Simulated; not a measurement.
C3H9Al⁺, that is AlMe3 with one electron fewer. Charge 1, multiplicity 2. Geometry PBE-D4/def2-SVP, that of the neutral singlet; atoms count from 1.

```tsv
atom	x (Å)	y (Å)	z (Å)
Al1	-0.002	-0.007	-0.006
C2	-1.284	1.142	-0.970
H3	-0.831	1.724	-1.798
H4	-1.761	1.868	-0.274
H5	-2.119	0.543	-1.395
C6	-0.628	-1.175	1.456
H7	-0.148	-0.890	2.419
H8	-0.336	-2.233	1.278
H9	-1.726	-1.151	1.613
C10	1.910	0.025	-0.493
H11	2.536	-0.680	0.092
H12	2.335	1.044	-0.352
H13	2.052	-0.212	-1.570
```

(1) Estimate the Mulliken populations from the PBE0/def2-TZVP orbitals of the program.

(2) Where does the spin sit?

(3) And the Mayer bond orders between bonded heavy atoms (over 0.3)?

Answers

(1) 
```tsv
atom	charge (e)	spin (α − β)
Al1	0.63	0.13
C2	-0.53	0.16
H3	0.21	0.02
H4	0.19	0.00
H5	0.19	0.00
C6	-0.43	0.52
H7	0.23	0.00
H8	0.23	0.00
H9	0.23	0.00
C10	-0.53	0.16
H11	0.19	-0.01
H12	0.20	0.01
H13	0.20	0.01
```
Mulliken values and Mayer orders depend strongly on the basis.

(2) Summed by element: Al 0.13, C 0.83, H 0.03, of 1 unpaired in all. Largest on single atoms: C6 0.52, C2 0.16, C10 0.16.

(3) Al1–C2 0.97 (1.97 Å); Al1–C6 0.76 (1.97 Å); Al1–C10 0.97 (1.97 Å).
